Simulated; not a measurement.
Reaction (formal exchange of groups at the Si–S bond): `S[SiH2][TeH]` + `CCN` → `CC[SiH2][TeH]` + `NS`

Isolated molecules relaxed with PBE0-D4/def2-TZVP; ΔE leaves out vibrations. CCSD(T)/CBS adds triple-zeta CCSD(T) − MP2 to the extrapolated MP2 energy (def2 sets, frozen cores). This one scheme is used for every species. DFT in def2-TZVPP. B3LYP here is the variant with VWN-RPA as its local correlation; programs differ in this. def2 core potentials past Kr. For Te outer-core shells are correlated without core-valence functions, which leaves a few kJ/mol of doubt a bond. Each species was taken in one conformer, which may not be the lowest.

```
             level  ΔE (kJ/mol)  difference from CCSD(T)/CBS
         r2SCAN-D4         93.1                          1.6
           PBE0-D4         91.1                         -0.4
          B3LYP-D4         88.3                         -3.2
           ωB97X-V         88.4                         -3.1
            B2PLYP         91.9                          0.4
            r2SCAN         94.0                          2.5
              PBE0         92.9                          1.4
             B3LYP         91.0                         -0.5
     HF/def2-TZVPP         98.3                          6.8
    MP2/def2-TZVPP         94.0                          2.5
SCS-MP2/def2-TZVPP         92.6                          1.1
   CCSD/def2-TZVPP         92.1                          0.6
CCSD(T)/def2-TZVPP         91.6                          0.1
    MP2/def2-QZVPP         93.7                          2.2
      HF/CBS(def2)         97.5                          6.0
    CCSD/CBS(def2)         92.0                          0.5
       CCSD(T)/CBS         91.5                            0
```

Largest T1 diagnostic among the species: 0.011.

In def2-TZVPP, CCSD(T) changes the Hartree–Fock value by −6.7 kJ/mol (the triples alone add −0.5 kJ/mol) and MP2 changes it by −4.3 kJ/mol.

CCSD(T)/CBS has its own doubt, a few kJ/mol and more with outer-core shells, so smaller differences from it don't rank the levels.

Wall-clock times of runs on species here (5 to 12 atoms): PBE0-D4/def2-TZVPP single point (4 runs), 0.65 to 3.5 s each; B3LYP-D4/def2-TZVPP single point (4 runs), 0.85 to 5.5 s each; wB97X-V/def2-TZVPP single point (4 runs), 1.7 to 11 s each; PBE0-D4/def2-TZVP relaxation (4 runs), 5.5 to 40 s each; MP2/def2-QZVPP single point (3 runs), 8.5 to 17 s each; CCSD(T)/def2-TZVPP single point (4 runs), 2.4 s to 1.7 min each. They ran on 2 to 4 threads of various AMD EPYC, Arm Neoverse and Intel Xeon processors (where recorded). Some hosts were shared with other jobs. The program was a development build.
